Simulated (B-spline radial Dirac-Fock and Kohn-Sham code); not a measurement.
Scattering functions of Bk⁸³⁺

System: berkelium as Bk⁸³⁺, configuration 1s2 2s2 2p6 3s2 3p2.

Method: Dirac-Fock orbitals of the configuration average with a finite nucleus. Computed with an atomic code on a B-spline grid. f₀ is the Fourier transform of the spherical electron density, S the Waller-Hartree incoherent function, and s = sin θ/λ.

```
s (Å⁻¹)      f₀      S
      0  14.000  0.000
   0.05  13.998  0.002
    0.1  13.993  0.010
   0.15  13.983  0.022
    0.2  13.971  0.039
   0.25  13.954  0.062
    0.3  13.934  0.088
   0.35  13.910  0.120
    0.4  13.883  0.156
   0.45  13.852  0.197
    0.5  13.818  0.242
    0.6  13.739  0.345
    0.7  13.647  0.465
    0.8  13.543  0.599
    0.9  13.426  0.747
      1  13.298  0.908
    1.1  13.160  1.080
    1.2  13.012  1.261
    1.4  12.689  1.646
    1.6  12.336  2.051
    1.8  11.961  2.467
      2  11.570  2.882
    2.5  10.565  3.876
      3   9.587  4.757
    3.5   8.693  5.511
      4   7.910  6.159
      5   6.669  7.244
      6   5.742  8.164
```

f₀ starts at the number of electrons, 14, and has fallen to half at s ≈ 4.73 Å⁻¹. The sum of ⟨r²⟩ over the electrons is 0.1001 bohr².
